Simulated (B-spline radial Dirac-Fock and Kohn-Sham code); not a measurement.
## Compton profile of Db³⁴⁺

System: the Db³⁴⁺ ion, [Xe] 4f14 5d3 (predicted ground configuration).

Input file task.json (cfg lists n, l and occupation; rrms is the nuclear radius in fm):

```json
{"items": [{
  "Z": 105,
  "q": 34,
  "cfg": [[1, 0, 2], [2, 0, 2], [2, 1, 6], [3, 0, 2], [3, 1, 6], [3, 2, 10], [4, 0, 2], [4, 1, 6], [4, 2, 10], [4, 3, 14], [5, 0, 2], [5, 1, 6], [5, 2, 3]],
  "A": 268,
  "rrms": 5.9599,
  "do": ["scatter"],
  "s": [0.0, 0.07, 0.08, 0.1, 0.12, 0.15, 0.18, 0.22, 0.27, 0.33, 0.4, 0.49, 0.59, 0.72, 0.88, 1.07, 1.3, 1.59, 1.93, 2.36, 2.87, 3.5, 4.26],
  "pz": [0, 0.1, 0.2, 0.3, 0.4, 0.5, 0.6, 0.8, 1.0, 1.2, 1.4, 1.6, 1.8, 2.0, 2.5, 3.0, 4.0, 5.0, 7.0, 10.0, 15.0, 20.0, 30.0, 40.0, 60.0, 100.0],
  "hv_scatter": [1000, 8047.8, 10000, 17479.3, 30000, 50000, 200000, 500000]
}]}
```

Launch: `python xray_run.py task.json out`

Level of theory: the impulse approximation on Dirac-Fock densities; a radial atomic solver. pz is in atomic units of momentum; subshell profiles are per electron, for a selection of subshells; open shells are spread over both j values by their weights.

```
 pz   J total  J 1s1/2   J 4d5/2   J 4f7/2   J 5d5/2
  0     3.427  0.00592    0.0485    0.0369    0.0921
0.4     3.418  0.00592    0.0485    0.0369    0.0921
0.5     3.412  0.00592    0.0485    0.0369    0.0921
0.6     3.405  0.00592    0.0485    0.0369    0.0921
0.8     3.388  0.00592    0.0485    0.0369    0.0920
  1     3.366  0.00592    0.0485    0.0369    0.0920
1.2     3.338  0.00592    0.0485    0.0369    0.0920
1.4     3.304  0.00591    0.0485    0.0369    0.0918
1.6     3.265  0.00591    0.0485    0.0369    0.0916
1.8     3.220  0.00591    0.0485    0.0369    0.0912
  2     3.170  0.00591    0.0485    0.0369    0.0906
2.5     3.022  0.00591    0.0484    0.0369    0.0877
  3     2.851  0.00591    0.0483    0.0369    0.0820
  4     2.493  0.00590    0.0475    0.0368    0.0625
  5     2.182  0.00589    0.0455    0.0365    0.0384
  7     1.750  0.00586    0.0369    0.0345    0.0106
 10     1.225  0.00581    0.0189    0.0269   0.00724
 15    0.6454  0.00568   0.00368    0.0119   0.00206
 20    0.3799  0.00550   0.00225   0.00417  0.000639
 30    0.1585  0.00504   0.00146  0.000461  0.000465
 40   0.07892  0.00449  0.000508  5.97e-05  0.000172
 60   0.02687  0.00335  5.09e-05  1.91e-06  1.74e-05
100  0.006867  0.00165  1.20e-06    < 1e-6    < 1e-6
```

J(0) = 3.427. The 5p3/2 subshell gives the largest part, 13 %.

Mean momentum ⟨p⟩ by subshell (a.u.): 1s1/2 148, 2s1/2 52.3, 2p1/2 67.0, 2p3/2 48.4, 3s1/2 25.1, 3p1/2 29.8, 3p3/2 24.3, 3d3/2 29.1, 3d5/2 27.7, 4s1/2 13.6, 4p1/2 15.4, 4p3/2 13.2, 4d3/2 14.9, 4d5/2 14.3, 4f5/2 16.0, 4f7/2 15.7, 5s1/2 7.84, 5p1/2 8.54, 5p3/2 7.66, 5d3/2 8.31, 5d5/2 8.08.

Values without a named source are computed, but for edge energies of neutral atoms, which are taken from tables.
